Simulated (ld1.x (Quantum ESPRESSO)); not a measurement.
## Which change was made? (Am, TM)

Am (Z = 95), norm-conserving Troullier–Martins (Kleinman–Bylander form), made with ld1.x (Quantum ESPRESSO) 7.5 (revPBE, fully relativistic). Core [Rn], reference 5f7 6d0 7s1.75 7p0.25. Waves: 7p (bound): rc 3.40 bohr; 6d (bound, empty): rc 4.20 bohr; 5f (bound): rc 1.35 bohr; 7s (bound): rc 2.60 bohr. Local part: the s channel. Core correction: none.

Open shells are filled in proportion to 2j + 1 (rel_dist='average').

Cutoffs, loose and tight: the cutoffs (Ry, on a coarse ladder) from which the occupation-weighted sum of valence levels, in a spherical-Bessel basis at the reference potential, stays within 10 and 1 mRy of its value at 400 Ry. They do not see the model core or the augmentation charge, which bear on the density cutoff. Test errors are all-electron minus pseudo excitation energies from the reference, over the configurations 5f7 6d0 7s2 7p0; 5f7 6d0 7s1 7p0; 5f7 6d0 7s0 7p0; 5f7 6d0 7s1.5 7p0; 5f6 6d1 7s2 7p0; 5f6 6d1 7s1 7p0; 5f7 6d1 7s1 7p0; variants that change the core or the reference have their own tests. The largest error is taken over the tests solved by every variant that gives reliable tests at all, those not shown here included: 5f7 6d0 7s0 7p0; 5f7 6d0 7s1 7p0; 5f7 6d0 7s1.5 7p0; 5f7 6d1 7s1 7p0.

The base gives: outcome: generated; cutoff, loose: 140 Ry; cutoff, tight: 160 Ry; bound ghosts: p3/2; largest test error (meV): +286.

(1) After one change the result is: outcome: generated; cutoff, loose: 140 Ry; cutoff, tight: 160 Ry; bound ghosts: none; largest test error (meV): +282. Which change was it?
A. scalar-relativistic
B. all radii scaled by about 0.87 (s 2.26, p 2.96, d 3.66, f 1.18 bohr)
C. core [Xe] 4f14 5d10, valence charge 17; reference 5f7 6s2 6p6 6d0 7s1 7p0; waves now 6s (bound): rc 0.75 bohr; 6d (bound): rc 4.00 bohr; 5f (bound): rc 1.05 bohr; 6p (bound): rc 2.85 bohr; local potential the p channel
D. local potential the p channel
E. wave 5f (bound): rc 1.35 bohr becomes 5f (bound): rc 2.04 bohr

Answers

(1) A. The others give: local potential the p channel → outcome: generated, misses its reference levels by 0.45 eV; cutoff, loose: 140 Ry; cutoff, tight: 160 Ry; bound ghosts: s; largest test error (meV): +355 | all radii scaled by about 0.87 (s 2.26, p 2.96, d 3.66, f 1.18 bohr) → outcome: generated; cutoff, loose: 160 Ry; cutoff, tight: 180 Ry; bound ghosts: p1/2, p3/2, s (extra level of the local part); largest test error (meV): +276 | wave 5f (bound): rc 1.35 bohr becomes 5f (bound): rc 2.04 bohr → outcome: generated; cutoff, loose: 80 Ry; cutoff, tight: 120 Ry; bound ghosts: p3/2; largest test error (meV): +287 | core [Xe] 4f14 5d10, valence charge 17; reference 5f7 6s2 6p6 6d0 7s1 7p0; waves now 6s (bound): rc 0.75 bohr; 6d (bound): rc 4.00 bohr; 5f (bound): rc 1.05 bohr; 6p (bound): rc 2.85 bohr; local potential the p channel → outcome: failed: run_pseudo: Errors in PS-KS equation.

Cost: 6 timed runs behind this (1 unconverged or failed) lasted 1.5 to 3.5 s of wall time each (median 3.1 s), on one thread (processor not recorded).
